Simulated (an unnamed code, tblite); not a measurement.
Forces on Ag(CO)(vinyl) (C3H3AgO) at its r2SCAN-D4/def2-SVP geometry. The state is a singlet with charge 0.

In the def2 sets Ag takes a core potential; there is no spin–orbit coupling. The xTB rows come from tblite.

GFN1-xTB (tblite), largest force 0.85 eV/Å:

```xyz
8
positions Å, forces eV/Å
Ag   -0.372    1.100   -0.048   -0.054    0.809   -0.269
C    -0.488    3.002   -0.683    0.010   -0.230    0.084
O    -0.534    4.074   -1.052    0.033   -0.540    0.179
C    -0.229   -0.840    0.588    0.360   -0.729   -0.095
C     0.591   -1.776    0.073   -0.336    0.295    0.248
H    -0.866   -1.178    1.422    0.244    0.093   -0.303
H     1.277   -1.574   -0.760   -0.282   -0.103    0.352
H     0.622   -2.807    0.460    0.026    0.405   -0.196
```

GFN2-xTB (tblite), largest force 0.57 eV/Å:

```
Ag -0.021 0.535 -0.195
C -0.068 0.243 -0.036
O 0.051 -0.326 0.084
C 0.246 -0.037 -0.251
C -0.118 -0.223 0.222
H 0.174 -0.428 -0.014
H -0.287 -0.134 0.372
H 0.025 0.369 -0.182
```

PBE0-D4/def2-TZVP (unnamed code), largest force 1.62 eV/Å:

```
Ag 0.003 0.002 -0.003
C -0.066 1.531 -0.525
O 0.057 -1.431 0.494
C 0.246 -0.668 -0.001
C -0.214 0.207 0.150
H 0.224 0.081 -0.276
H -0.236 -0.054 0.281
H -0.014 0.332 -0.121
```

Wall times with 8 atoms in the input: PBE0-D4/def2-TZVP single point in the unnamed code, 2.2 s on 4 threads, on Arm Neoverse V2. The hosts were shared with other jobs. The unnamed code was a development build.
